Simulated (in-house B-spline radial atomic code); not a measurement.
Ionisation energies with and without relativity, with size and susceptibility from the Dirac run. Dirac energy differences include first-order Breit, QED and recoil terms. NIST's values go from ground level to ground level; the uncertainty of those that are theory runs from under 0.1 % in few-electron ions to several per cent in heavy many-electron ones. Computed with an all-electron radial atomic-structure program (B-spline basis): non-relativistic Hartree-Fock and Dirac-Hartree-Fock, averages of the configuration (point nuclei without relativity, finite nuclei with it).

For ions that NIST doesn't list, the configuration is carried over from the isoelectronic series.

| ion | configuration | configuration after | ionisation non-relativistic (eV) | ionisation Dirac Breit and QED (eV) | tabulated value (eV) | tabulated kind | radius at density 0.001 (bohr) | diamagnetic susceptibility (10⁻⁶ cm³/mol) |
| --- | --- | --- | --- | --- | --- | --- | --- | --- |
| O6+ | 1s2 | 1s1 | 737.7 | 738.1 | 739.327 | tabulated theory | 0.8322 | -0.082127 |
| S6+ | [He] 2s2 2p6 | [He] 2s2 2p5 | ? | ? | ? | measured | ? | ? |
| Se6+ | [Ar] 3d10 | [Ar] 3d9 | ? | ? | ? | measured | ? | ? |
| Te6+ | [Kr] 4d10 | [Kr] 4d9 | 124.6 | 123.3 | 124.2 | measured | 2.438 | -14.495 |
| Po6+ | [Xe] 4f14 5d10 | [Xe] 4f14 5d9 | 111.5 | 109.2 | 108 | tabulated theory | 2.683 | -22.687 |
| Lv6+ | [Rn] 5f14 6d9 7s1 | [Rn] 5f14 6d7 7s2 | - | - | - | - | 3.069 | -35.429 |

**Question.** Fill in the row of S6+.

**Answer.** ionisation non-relativistic (eV): 279.7; ionisation Dirac Breit and QED (eV): 279.8; tabulated value (eV): 280.954; radius at density 0.001 (bohr): 1.502; diamagnetic susceptibility (10⁻⁶ cm³/mol): -1.5514.

**Question.** Fill in the row of Se6+.

**Answer.** ionisation non-relativistic (eV): 154.5; ionisation Dirac Breit and QED (eV): 153.6; tabulated value (eV): 155.327; radius at density 0.001 (bohr): 1.993; diamagnetic susceptibility (10⁻⁶ cm³/mol): -6.3669.

Timing: 23 timed runs behind this took 0.02 to 2 s of wall time each (median 0.28 s), on one thread (processor not recorded).
